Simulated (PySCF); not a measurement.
Ge(F)2(OH)(NH2) (F2GeH3NO), SMILES [NH2][Ge]([OH])([F])[F]. Atoms are numbered in the order given.

```xyz
8

N      1.7652     0.1671    -0.4254
Ge     0.0132     0.0102    -0.0139
O     -0.8640     1.4005    -0.6588
F     -0.4096    -0.1142     1.6844
F     -0.5543    -1.5003    -0.6714
H      2.2116     1.0007    -0.0291
H      2.3172    -0.6655    -0.1944
H     -1.7203     1.4971    -0.1997
```

The structure is a stationary point at PBE-D3(BJ)/def2-SVP. The structure was generated by enumeration, and PubChem lists no compound with its InChIKey, so it may never have been made. One conformer was computed; it need not be the lowest.

Level of theory: HF/def2-TZVP (PySCF).

ESP charges are fitted to the potential on shells at 1.4 to 2.0 van der Waals radii. Atomic charges (e):

```csv
atom,ESP fit,meta-Löwdin
N1,-0.95,-0.73
Ge2,1.37,1.80
O3,-0.72,-0.78
F4,-0.46,(withheld)
F5,-0.40,(withheld)
H6,0.37,(withheld)
H7,0.37,(withheld)
H8,0.42,(withheld)
```

Complete the blanks. (The exact figures need the calculation; the answer reports its results.)


- F4, meta-Löwdin: -0.58
- F5, meta-Löwdin: -0.57
- H6, meta-Löwdin: 0.25
- H7, meta-Löwdin: 0.24
- H8, meta-Löwdin: 0.36
